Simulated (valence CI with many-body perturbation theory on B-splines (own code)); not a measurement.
Db XLI: E2, M1 decay

Computed by relativistic CI+MBPT: five valence electrons over a frozen Dirac-Fock core [Kr] 4d10 4f14, radial functions for each j: 11 s, 11 p, 10 d, 8 f, 5 g, 2 h, with the one-electron correlation potential Σ1 (screened to all orders), the two-electron term Σ2, the three-electron term Σ3, Breit, model QED; selected single and double excitations, second order for the rest, scaled by the run's own slope (own B-spline code, finite nucleus).

No measured spectrum was set against this ion. As an estimate, large intervals hold to a few tenths of a per cent, small ones and those within an open d or f shell to about a per cent. The list stops below the first excitations out of the core. The start configuration was taken from a lighter ion of the sequence.

Lines 1 to 6 of 6 in falling wavelength, among levels below 2434100 cm⁻¹, chosen from the decays that carry over 1 % of a level's rate. Wavelengths and rates use the calculated energies. Electric multipoles are in the length gauge with retardation, E1 and E2 with the static RPA response of the core. M1 uses the relativistic operator with retardation. S is in atomic units (e²a₀⁴ for E2 and M2, e²a₀⁶ for E3), for M1 in squared Bohr magnetons. Weak lines are less certain than strong ones. Lines between different terms over intervals too small for the method are left out, as are lines whose strength nearly cancels.

Levels are named by their leading jj configuration (3d3/2^4 stands for four electrons in 3d with j = 3/2), which in mixed levels can hold well under half, so a name can repeat and another be missing.

| λ vac (nm) | Upper | Lower | Type | A (s⁻¹) | S (a.u.) |
| --- | --- | --- | --- | --- | --- |
| 7.438 | (5s^2 5p1/2 5p3/2^2) J=3/2 | (5s^2 5p1/2^2 5p3/2) J=3/2 | M1 | 4.03e+07 | 2.46e+00 |
| 7.438 | (5s^2 5p1/2 5p3/2^2) J=3/2 | (5s^2 5p1/2^2 5p3/2) J=3/2 | E2 | 3.07e+06 | 2.49e-02 |
| 7.262 | (5s^2 5p1/2 5p3/2^2) J=5/2 | (5s^2 5p1/2^2 5p3/2) J=3/2 | E2 | 1.14e+07 | 1.24e-01 |
| 7.262 | (5s^2 5p1/2 5p3/2^2) J=5/2 | (5s^2 5p1/2^2 5p3/2) J=3/2 | M1 | 6.84e+06 | 5.83e-01 |
| 7.037 | (5s^2 5p1/2 5p3/2^2) J=1/2 | (5s^2 5p1/2^2 5p3/2) J=3/2 | M1 | 2.25e+07 | 5.80e-01 |
| 7.037 | (5s^2 5p1/2 5p3/2^2) J=1/2 | (5s^2 5p1/2^2 5p3/2) J=3/2 | E2 | 9.30e+06 | 2.87e-02 |

Time and hardware: the calculation behind this took 1.9 min of wall time on one thread of AMD EPYC 7R43 (Zen 3). The host was shared with other jobs, which can slow a run.
